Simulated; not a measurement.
Relaxation of Cl2H4OSi2 (intended: SMILES O[Si]([SiH3])(Cl)Cl; torsions set: H6-O1-Si2-Cl4 = 180 deg, Cl4-Si2-Si3-H7 = 60 deg). Method: PBE0/def2-TZVP, restricted.

Input:
```yaml
crystal:
  periodic: [false, false, false]
  atoms:
    - { symbol: O, position_ang: [-0.5971, 0.6183, -1.8823] }
    - { symbol: Si, position_ang: [0.1593, 0.85, -0.3591] }
    - { symbol: Si, position_ang: [-0.1855, -0.9415, 0.9291] }
    - { symbol: Cl, position_ang: [-0.6441, 2.5435, 0.5746] }
    - { symbol: Cl, position_ang: [2.2169, 1.1173, -0.6367] }
    - { symbol: H, position_ang: [-0.1672, -0.192, -2.2558] }
    - { symbol: H, position_ang: [-1.6305, -1.1271, 1.1274] }
    - { symbol: H, position_ang: [0.469, -0.7387, 2.23] }
    - { symbol: H, position_ang: [0.3792, -2.1297, 0.2727] }
basis:
  gaussian: { orbitals: def2-TZVP }
hamiltonian:
  xc: pbe0
magnetization:
  spin_polarized: false
relax:
  f_tol: 0.004
  max_steps: 150
  escape_saddle: false
```

Output:

```
[...]
these checks for a lower state are left out or cut short: starts, cluster_reference, orbital_swaps, neighbouring_geometries, increment
integrals: 0.16 GiB planned
1399 factors; their error is unknown
mean field: 1.36 GiB planned
mean field -42902.17039391 eV, -1576.6256818406 hartree, gradient 8.0e-6 eV, S^2 0.000000; 0 other end points of the search recorded, 0 dependent functions left out
the calculation of the forces begins
reference -42902.17042827 eV, -1576.6256831034 hartree; 37, 37 occupied and 166, 166 virtual orbitals, 1399 factors
relax step  18: F+E_penalty+E_count = -42902.17039391 eV  Δ(F+E_penalty+E_count) = -2.123e-2 eV  max|allowed force component| = 3.408e-1 eV/Å  Δτ_max = 0.1898 Å  (35 SCF iters, accepted)
these checks for a lower state are left out or cut short: starts, cluster_reference, orbital_swaps, neighbouring_geometries, increment
integrals: 0.16 GiB planned
1399 factors; their error is unknown
mean field: 1.35 GiB planned
mean field -42902.14683398 eV, -1576.6248160292 hartree, gradient 8.8e-6 eV, S^2 0.000000; 0 other end points of the search recorded, 0 dependent functions left out
the calculation of the forces begins
reference -42902.14686834 eV, -1576.6248172918 hartree; 37, 37 occupied and 166, 166 virtual orbitals, 1399 factors
relax step  19: F+E_penalty+E_count = -42902.14683398 eV  Δ(F+E_penalty+E_count) = +2.356e-2 eV  max|allowed force component| = 9.448e-1 eV/Å  Δτ_max = 0.1808 Å  (29 SCF iters, rejected (line search))
these checks for a lower state are left out or cut short: starts, cluster_reference, orbital_swaps, neighbouring_geometries, increment
integrals: 0.16 GiB planned
1399 factors; their error is unknown
mean field: 1.36 GiB planned
mean field -42902.18010723 eV, -1576.6260387984 hartree, gradient 8.8e-6 eV, S^2 0.000000; 0 other end points of the search recorded, 0 dependent functions left out
the calculation of the forces begins
reference -42902.18014157 eV, -1576.6260400607 hartree; 37, 37 occupied and 166, 166 virtual orbitals, 1399 factors
relax step  20: F+E_penalty+E_count = -42902.18010723 eV  Δ(F+E_penalty+E_count) = -9.713e-3 eV  max|allowed force component| = 1.406e-1 eV/Å  Δτ_max = 0.0904 Å  (30 SCF iters, accepted)
these checks for a lower state are left out or cut short: starts, cluster_reference, orbital_swaps, neighbouring_geometries, increment
integrals: 0.16 GiB planned
1399 factors; their error is unknown
mean field: 1.35 GiB planned
mean field -42902.16849259 eV, -1576.6256119684 hartree, gradient 9.9e-6 eV, S^2 0.000000; 0 other end points of the search recorded, 0 dependent functions left out
the calculation of the forces begins
reference -42902.16852704 eV, -1576.6256132345 hartree; 37, 37 occupied and 166, 166 virtual orbitals, 1399 factors
relax step  21: F+E_penalty+E_count = -42902.16849259 eV  Δ(F+E_penalty+E_count) = +1.161e-2 eV  max|allowed force component| = 1.026e0 eV/Å  Δτ_max = 0.0975 Å  (29 SCF iters, rejected (line search))
these checks for a lower state are left out or cut short: starts, cluster_reference, orbital_swaps, neighbouring_geometries, increment
integrals: 0.16 GiB planned
1399 factors; their error is unknown
mean field: 1.36 GiB planned
mean field evaluation 160: about -42902.0394 eV, gradient 1.8e-2 eV
mean field -42902.18320665 eV, -1576.6261527000 hartree, gradient 8.2e-6 eV, S^2 0.000000; 0 other end points of the search recorded, 0 dependent functions left out
the calculation of the forces begins
reference -42902.18324098 eV, -1576.6261539618 hartree; 37, 37 occupied and 166, 166 virtual orbitals, 1399 factors
relax step  22: F+E_penalty+E_count = -42902.18320665 eV  Δ(F+E_penalty+E_count) = -3.099e-3 eV  max|allowed force component| = 6.965e-2 eV/Å  Δτ_max = 0.0488 Å  (30 SCF iters, accepted)
these checks for a lower state are left out or cut short: starts, cluster_reference, orbital_swaps, neighbouring_geometries, increment
integrals: 0.16 GiB planned
1399 factors; their error is unknown
mean field: 1.36 GiB planned
mean field -42902.18545751 eV, -1576.6262354177 hartree, gradient 8.3e-6 eV, S^2 0.000000; 0 other end points of the search recorded, 0 dependent functions left out
the calculation of the forces begins
reference -42902.18549184 eV, -1576.6262366795 hartree; 37, 37 occupied and 166, 166 virtual orbitals, 1399 factors
relax step  23: F+E_penalty+E_count = -42902.18545751 eV  Δ(F+E_penalty+E_count) = -2.251e-3 eV  max|allowed force component| = 4.218e-2 eV/Å  Δτ_max = 0.0500 Å  (30 SCF iters, accepted)
these checks for a lower state are left out or cut short: starts, cluster_reference, orbital_swaps, neighbouring_geometries, increment
integrals: 0.16 GiB planned
1399 factors; their error is unknown
mean field: 1.36 GiB planned
mean field -42902.18570032 eV, -1576.6262443407 hartree, gradient 8.5e-6 eV, S^2 0.000000; 0 other end points of the search recorded, 0 dependent functions left out
the calculation of the forces begins
reference -42902.18573468 eV, -1576.6262456036 hartree; 37, 37 occupied and 166, 166 virtual orbitals, 1399 factors
relax step  24: F+E_penalty+E_count = -42902.18570032 eV  Δ(F+E_penalty+E_count) = -2.428e-4 eV  max|allowed force component| = 1.080e-1 eV/Å  Δτ_max = 0.0750 Å  (30 SCF iters, accepted)
these checks for a lower state are left out or cut short: starts, cluster_reference, orbital_swaps, neighbouring_geometries, increment
integrals: 0.16 GiB planned
1399 factors; their error is unknown
mean field: 1.35 GiB planned
mean field -42902.18747403 eV, -1576.6263095235 hartree, gradient 8.4e-6 eV, S^2 0.000000; 0 other end points of the search recorded, 0 dependent functions left out
the calculation of the forces begins
reference -42902.18750838 eV, -1576.6263107858 hartree; 37, 37 occupied and 166, 166 virtual orbitals, 1399 factors
relax step  25: F+E_penalty+E_count = -42902.18747403 eV  Δ(F+E_penalty+E_count) = -1.774e-3 eV  max|allowed force component| = 8.683e-3 eV/Å  Δτ_max = 0.0308 Å  (31 SCF iters, accepted)
these checks for a lower state are left out or cut short: starts, cluster_reference, orbital_swaps, neighbouring_geometries, increment
integrals: 0.16 GiB planned
1399 factors; their error is unknown
mean field: 1.36 GiB planned
mean field evaluation 192: about -42902.1875 eV, gradient 8.3e-6 eV
mean field -42902.18750343 eV, -1576.6263106038 hartree, gradient 8.3e-6 eV, S^2 0.000000; 0 other end points of the search recorded, 0 dependent functions left out
the calculation of the forces begins
reference -42902.18753779 eV, -1576.6263118664 hartree; 37, 37 occupied and 166, 166 virtual orbitals, 1399 factors
relax step  26: F+E_penalty+E_count = -42902.18750343 eV  Δ(F+E_penalty+E_count) = -2.940e-5 eV  max|allowed force component| = 7.642e-3 eV/Å  Δτ_max = 0.0103 Å  (31 SCF iters, accepted)
these checks for a lower state are left out or cut short: starts, cluster_reference, orbital_swaps, neighbouring_geometries, increment
integrals: 0.16 GiB planned
1399 factors; their error is unknown
mean field: 1.35 GiB planned
mean field -42902.18752773 eV, -1576.6263114969 hartree, gradient 1.5e-5 eV, S^2 0.000000; 0 other end points of the search recorded, 0 dependent functions left out
the calculation of the forces begins
reference -42902.18756209 eV, -1576.6263127595 hartree; 37, 37 occupied and 166, 166 virtual orbitals, 1399 factors
relax step  27: F+E_penalty+E_count = -42902.18752773 eV  Δ(F+E_penalty+E_count) = -2.430e-5 eV  max|allowed force component| = 2.103e-3 eV/Å  Δτ_max = 0.0037 Å  (23 SCF iters, accepted)
integrals: 0.16 GiB planned
1399 factors; their error is unknown
mean field: 1.35 GiB planned
mean field -42902.18752773 eV, -1576.6263114969 hartree, gradient 2.1e-5 eV, S^2 0.000000; 1 other end points of the search recorded, 0 dependent functions left out
the calculation of the forces begins
reference -42902.18756209 eV, -1576.6263127595 hartree; 37, 37 occupied and 166, 166 virtual orbitals, 1399 factors
Total energy: -42902.18756209 eV, -1576.6263127595 hartree
Atom 0 at    -0.454026     0.265469    -1.867107 Å, force    -0.000505     0.000034    -0.001653 eV/Å
Atom 1 at     0.206799     0.668073    -0.434748 Å, force     0.000825    -0.000024     0.002103 eV/Å
Atom 2 at    -0.194575    -1.046887     1.092075 Å, force     0.000060     0.000522    -0.000643 eV/Å
Atom 3 at    -0.588822     2.442730     0.233725 Å, force    -0.001303     0.000975     0.000371 eV/Å
Atom 4 at     2.225575     0.991171    -0.657158 Å, force     0.001571    -0.000728    -0.000610 eV/Å
Atom 5 at    -0.372879     0.873289    -2.605930 Å, force    -0.000524    -0.000187    -0.000147 eV/Å
Atom 6 at    -1.659509    -1.224153     1.258541 Å, force    -0.000059    -0.000291    -0.000055 eV/Å
Atom 7 at     0.419730    -0.665731     2.388726 Å, force    -0.000233    -0.000119     0.000324 eV/Å
Atom 8 at     0.417706    -2.303860     0.591776 Å, force     0.000169    -0.000182     0.000309 eV/Å
Dipole moment:    -0.089685    -0.087924    -0.141394 e Å
```

Vibrations at the relaxed geometry, end of the output:

```
Atom 0 at    -0.454026     0.265469    -1.867107 Å, force    -0.000553     0.000047    -0.001562 eV/Å
Atom 1 at     0.206799     0.668073    -0.434748 Å, force     0.000831     0.000074     0.002021 eV/Å
Atom 2 at    -0.194575    -1.046887     1.092075 Å, force     0.000051     0.000468    -0.000509 eV/Å
Atom 3 at    -0.588822     2.442730     0.233725 Å, force    -0.001290     0.000930     0.000358 eV/Å
Atom 4 at     2.225575     0.991171    -0.657158 Å, force     0.001588    -0.000711    -0.000566 eV/Å
Atom 5 at    -0.372879     0.873289    -2.605930 Å, force    -0.000504    -0.000252    -0.000201 eV/Å
Atom 6 at    -1.659509    -1.224153     1.258541 Å, force    -0.000069    -0.000268    -0.000080 eV/Å
Atom 7 at     0.419730    -0.665731     2.388726 Å, force    -0.000215    -0.000137     0.000314 eV/Å
Atom 8 at     0.417706    -2.303860     0.591776 Å, force     0.000162    -0.000152     0.000225 eV/Å
Dipole moment:    -0.089684    -0.087927    -0.141397 e Å
Vibrations: 95.27 98.04 121.53 185.23 188.97 240.64 296.12 398.57 502.84 516.79 561.72 585.00 814.85 864.98 930.03 932.81 949.75 2229.91 2245.30 2246.87 3895.78 cm⁻¹, zero-point energy 1.171713 eV
```

Outcome: the intended bonds are there; minimum. Bonds are judged by distance (1.2 times the sum of covalent radii, 1.32 for bridging hydrogen, 1.5 where pieces are held stiffly; atoms across a flat four-ring of two O, N, S or halogen bridges, and doubly bridged s-block atoms, are not joined).
